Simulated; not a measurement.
Reaction (substitution at a C–O bond): `OC1N[SiH2]1` + H–F → `FC1N[SiH2]1` + H₂O

Gas-phase electronic energies from the program, PBE0-D4/def2-TZVP geometries. CCSD(T)/CBS adds triple-zeta CCSD(T) − MP2 to the extrapolated MP2 energy (def2 sets, frozen cores). This one scheme is used for every species. One conformer a species, not always the lowest.

`OC1N[SiH2]1`:

Z-matrix (Å, degrees):
```
C
N 1 1.470
Si 1 1.846 2 61.2
O 1 1.397 2 117.6 3 -106.1
H 1 1.091 2 113.5 3 118.7
H 2 1.009 1 118.6 3 126.5
H 3 1.480 1 116.4 2 -109.4
H 3 1.480 1 126.6 2 95.1
H 4 0.962 1 108.4 2 -86.7
```

H–F:

```xyz
2

F    -0.024    0.040   -0.458
H     0.024   -0.040    0.458
```

`FC1N[SiH2]1`:

Z-matrix (Å, degrees):
```
C
N 1 1.422
Si 1 1.850 2 61.2
F 1 1.380 2 114.9 3 116.1
H 1 1.091 2 118.4 3 -114.4
H 2 1.006 1 124.7 3 143.5
H 3 1.478 1 123.7 2 97.3
H 3 1.483 1 120.1 2 -105.1
```

H₂O:

Cartesian coordinates in Å:
```
O 0.072 -0.247 0.292
H 0.133 0.711 0.308
H -0.204 -0.464 -0.600
```

```tsv
species	CCSD/CBS(def2) energy (Eh)
`OC1N[SiH2]1`	-459.93094
H–F	-100.38944
`FC1N[SiH2]1`	-483.95168
H₂O	-76.37179
```

Work out ΔE.

ΔE = (-483.95168) + (-76.37179) − (-459.93094) − (-100.38944) = -0.00309 Eh = -1.9 kcal/mol. CCSD(T)/CBS gives -1.6 kcal/mol.

Largest T1 diagnostic among the species: 0.013.

From BLYP to BHLYP (50 % exact exchange), in def2-TZVPP and without D4, ΔE moves by +0.8 kcal/mol. In def2-TZVPP, CCSD(T) changes the Hartree–Fock value by +2.6 kcal/mol (the triples alone add +0.3 kcal/mol) and MP2 changes it by +3.4 kcal/mol. Leaving LDA and LC-ωPBE aside and taking each functional with its dispersion term where it has one, the values, not all of them listed here, spread over 2.0 kcal/mol, from B97M-V to PBE-QIDH.

Wall times of runs on species here (2 to 9 atoms): PBE0-D4/def2-TZVPP single point (4 runs), 0.15 to 3.7 s each; LC-wPBE/def2-TZVPP single point (2 runs), 2.5 to 3.3 s each; B97M-V/def2-TZVPP single point (4 runs), 0.45 to 13 s each; PBE0-D4/def2-TZVP relaxation (4 runs), 0.76 to 71 s each; CCSD(T)/def2-TZVPP single point (4 runs), 0.25 to 98 s each; PBE0-D4/def2-TZVP vibrational analysis (4 runs), 0.8 s to 2.3 min each. They ran on 2 threads of Arm Neoverse V1 (where recorded). Some hosts were shared, and the program was a development build.
